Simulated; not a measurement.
Values are calculated unless marked as measured or tabulated.
Correlation energies from several functionals, in hartree. Species: As3+ [Ar] 3d10 4s2; Sb4+ [Kr] 4d10 5s1; Se+ [Ar] 3d10 4s2 4p3; Sn3+ [Kr] 4d10 5s1. Level of theory: non-relativistic Kohn-Sham, exchange-only B88, spin-polarised, spherical densities, point nucleus (a radial shooting solver on a logarithmic mesh with Libxc functionals). Every spin shell is full or empty, so the densities are truly spherical. Functionals are evaluated on that one density, not self-consistently.

functional     As3+     Sb4+      Se+     Sn3+
PW92        -2.8160  -4.6708  -2.9839  -4.6196
VWN5        -2.8293  -4.6916  -2.9983  -4.6401
PZ          -2.8129  -4.6688  -2.9781  -4.6173
Wigner      -1.6099  -2.5226  -1.6812  -2.5169
Chachiyo    -2.7760  -4.6118  -2.9386  -4.5601
PBEsol      -1.6912  -2.9279  -1.8147  -2.9012
P86         -1.6803  -2.9315  -1.8024  -2.9031
PW91        -1.6076  -2.8041  -1.7222  -2.7759
AM05        -2.5982  -4.3568  -2.7566  -4.3070
TPSS        -1.4797  -2.5910  -1.5873  -2.5666
revTPSS     -1.5010  -2.6180  -1.6116  -2.5944
SCAN        -1.4886  -2.5736  -1.5927  -2.5526
r2SCAN      -1.4993  -2.5876  -1.6048  -2.5665

Cost: 4 timed runs behind this took 0.25 to 0.31 s of wall time each, on one thread (processor not recorded).
